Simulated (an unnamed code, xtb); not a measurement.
One start relaxed at several levels (xtb for GFN2-xTB, else the unnamed code in def2-TZVP; the unnamed code runs unrestricted): Ge2H3O2, drawn as [OH][Ge@H]1[O][GeH]1.

```xyz
7

O      0.5906    -1.6017     0.2623
Ge    -0.2518     1.4640    -1.2808
O      0.1221     1.2686     0.4555
Ge    -0.6631    -0.3258     0.2618
H      1.0265    -1.5208     1.1478
H      1.0102     1.1372    -2.1193
H     -1.8344    -0.4215     1.2726
```
Charge 0, spin multiplicity 2.

Bonds are judged by distance (1.2 times the sum of covalent radii, 1.32 for bridging hydrogen, 1.5 where pieces are held stiffly; atoms across a flat four-ring of two O, N, S or halogen bridges, and doubly bridged s-block atoms, are not joined).

The multiplicity alone is fixed; the levels may sit in different spatial states.

```tsv
level	first stationary point	lowering from it (kcal/mol)	final structure	point group	Ge–Ge bonds (Å)	Ge–O bonds (Å)	Ge–H bonds (Å)	lowest mode (cm⁻¹)	rough cost (core-s, shared machine)
GFN2-xTB	minimum	0.0	lost Ge–Ge (bonds: 2 Ge–H, 3 Ge–O, 1 H–O)	C1	-	1.694 to 1.877	1.644 to 1.740	62	-
PBE	minimum	0.0	same bonds	C1	2.436	1.792 to 1.900	1.548 to 1.598	108	200
PBE0	minimum	0.0	same bonds	C1	?	?	?	?	400
```

Estimate the withheld PBE0 entries.


- PBE0, Ge–Ge bonds (Å): 2.403
- PBE0, Ge–O bonds (Å): 1.764 to 1.866
- PBE0, Ge–H bonds (Å): 1.532 to 1.578
- PBE0, lowest mode (cm⁻¹): 117

GFN2-xTB: Another start of this set ends 12.2 kcal/mol lower at this level (bonds 2 Ge–H, 3 Ge–O, 1 H–O; C1).
GFN2-xTB: This xTB method has no spin polarisation; the multiplicity only sets the occupations.
PBE: Another start of this set ends 18.1 kcal/mol lower at this level (bonds 2 Ge–H, 3 Ge–O, 1 H–O; C1).
PBE: At the end point <S²> = 0.75.
PBE0: Another start of this set ends 20.2 kcal/mol lower at this level (bonds 2 Ge–H, 3 Ge–O, 1 H–O; C1).
PBE0: At the end point <S²> = 0.76.
